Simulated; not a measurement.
Consider the ligand exchange at the In–N bond: `C[N](C)[In]([NH2])[NH2]` + HCl → `C[N](C)[In]([NH2])[Cl]` + NH₃.

Calculated with an electronic-structure code (gas phase, PBE0-D4/def2-TZVP geometries, no zero-point term in ΔE). CCSD(T)/CBS is the MP2 limit (def2-TZVPP, def2-QZVPP) plus CCSD(T) − MP2 in def2-TZVPP, frozen cores. This one scheme is used for every species. Functionals use def2-TZVPP. def2 core potentials past Kr. For In outer-core shells are correlated without core-valence functions, which leaves a few kJ/mol of doubt a bond. One conformer a species, not always the lowest.

Question: Is it downhill or uphill in electronic energy at CCSD(T)/CBS, and by how much? (An estimate is asked.)

Answer: The calculation gave: Downhill: ΔE = -120.8 kJ/mol.

Question: What do these levels give: r2SCAN-D4, ωB97M-V, B2PLYP, PBE, CCSD/def2-TZVPP, MP2/def2-QZVPP? (An estimate is asked.)

Answer: the program gave: r2SCAN-D4 -128.9, ωB97M-V -124.9, B2PLYP -124.8, PBE -123.3, CCSD/def2-TZVPP -120.5, MP2/def2-QZVPP -121.3 kJ/mol.

Largest T1 diagnostic among the species: 0.014.

From PBE to PBE0 (25 % exact exchange), in def2-TZVPP and without D4, ΔE moves by −4.7 kJ/mol. In def2-TZVPP, CCSD(T) changes the Hartree–Fock value by +22.5 kJ/mol (the triples alone add +1.6 kJ/mol) and MP2 changes it by +21.0 kJ/mol.

Wall times of runs on species here (2 to 16 atoms): PBE0-D4/def2-TZVPP single point (4 runs), 0.2 to 8 s each on 2 threads, plus one NVIDIA H100 GPU for 2 of the runs; PBE0-D4/def2-TZVP relaxation (4 runs), 0.65 to 23 s each on 2 threads, plus one NVIDIA H100 GPU for 2 of the runs. The processor was AMD EPYC 7R13 (where recorded). Some hosts and some GPUs were shared with other jobs. The program was a development build.
